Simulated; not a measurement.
A nudged elastic band was laid between two geometries of C2H6FSi (10 atoms, charge 1, multiplicity 1).

Theory: RKS PBE0-D4/def2-SVP.

```
movable images  : 7
climbing image  : yes
spring          : 5.0 eV/Å²
optimiser       : quadratic models (default)
start path      : through a guess of the saddle point
force threshold : 0.05 eV/Å
iteration limit : 60
end points      : relaxed
```

Image 0:

```xyz
10
Properties=species:S:1:pos:R:3
C -0.880 1.269 -0.625
Si 0.139 -0.219 -0.450
C 0.757 -1.075 1.022
F 0.564 -0.886 -1.822
H -1.798 1.016 -1.186
H -1.147 1.704 0.349
H -0.334 2.014 -1.232
H 0.437 -0.583 1.952
H 1.861 -1.117 0.981
H 0.401 -2.122 1.010
```

Image 8:

```xyz
10
Properties=species:S:1:pos:R:3
C -0.886 1.264 -0.626
Si 0.281 -0.107 -0.423
C 0.638 -1.170 1.000
F 1.137 -0.433 -1.715
H -1.450 1.466 0.296
H -0.333 2.171 -0.933
H -1.585 1.027 -1.448
H 0.020 -0.913 1.872
H 1.709 -1.080 1.260
H 0.469 -2.225 0.717
```

Task: Which bonds break or form, and what moves?

Result: No bond is made or broken. The dihedral H6–C1–Si2–F4 goes from -180 to -57°. The two ends are copies of one structure, up to a mirror image or an exchange of like atoms.

Task: Give the energies along the band, and the barrier.

Result: The forces met the threshold. The highest image is number 0 of 0 to 8, 0.000 eV above the ends, which have the same energy within 2 meV. The highest image is an end point: on this band no image between the ends rises above it. Inner images lie up to 0.002 eV below the lower end, so the ends aren't the lowest states on this path. Limits of this set-up: the dipole of an ion depends on the origin.

```tsv
image	path coordinate (Å)	energy (eV)	dihedral H6–C1–Si2–F4 (°)
0	0.00	0.000	-180
1	0.41	-0.001	-166
2	0.82	-0.001	-152
3	1.23	-0.002	-137
4	1.64	-0.002	-121
5	2.06	-0.002	-104
6	2.47	-0.001	-88
7	2.88	0.000	-72
8	3.28	0.000	-57
```

Run time: 2.5 min on 1 thread of Arm Neoverse V1, with other jobs on the host, peak memory 0.17 GiB.
